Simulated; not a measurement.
All-electron atom: Fr2+ in [Hg] 6p5.

Method: scalar-relativistic Kohn-Sham, PBEsol, spin-unpolarised, spherical densities, finite nucleus; Fermi nuclear charge, rms radius 5.6951 fm; computed with a radial shooting solver on a logarithmic mesh with Libxc functionals.

Energy parts (eV):
| part | energy |
|---|---|
| total | -659638.72 |
| kinetic | 758693.58 |
| electron-nucleus | -1655125.15 |
| Hartree | 248252.26 |
| exchange-correlation | -11459.41 |

Orbitals (lengths in bohr, moments of r in powers of bohr):
| orbital | occ. | eigenvalue (eV) | <r^2> | <r^4> |
|---|---|---|---|---|
| 1s | 2 | -101291.7 | 0.0003058 | 2.627e-07 |
| 2s | 2 | -18546.08 | 0.004602 | 0.00003694 |
| 2p | 6 | -15689.93 | 0.004006 | 0.00003195 |
| 3s | 2 | -4587.116 | 0.02951 | 0.001312 |
| 3p | 6 | -3781.729 | 0.03104 | 0.001507 |
| 3d | 10 | -3020.032 | 0.02576 | 0.001158 |
| 4s | 2 | -1121.670 | 0.1385 | 0.02750 |
| 4p | 6 | -857.9016 | 0.1598 | 0.03742 |
| 4d | 10 | -571.4997 | 0.1765 | 0.04841 |
| 4f | 14 | -260.5278 | 0.1863 | 0.06421 |
| 5s | 2 | -237.7339 | 0.6286 | 0.5590 |
| 5p | 6 | -159.6930 | 0.8064 | 0.9417 |
| 5d | 10 | -73.7207 | 1.216 | 2.313 |
| 6s | 2 | -43.9107 | 3.361 | 16.34 |
| 6p | 5 | -26.8672 | 5.163 | 39.62 |

The highest occupied level is 6p at -26.867 eV. Summed over all electrons, <r^2> = 56.94 bohr^2, which gives a Langevin (diamagnetic) susceptibility term of -45.1 x 10^-6 cm^3/mol.

The run behind this needed 0.19 s of wall time on one thread (processor not recorded).
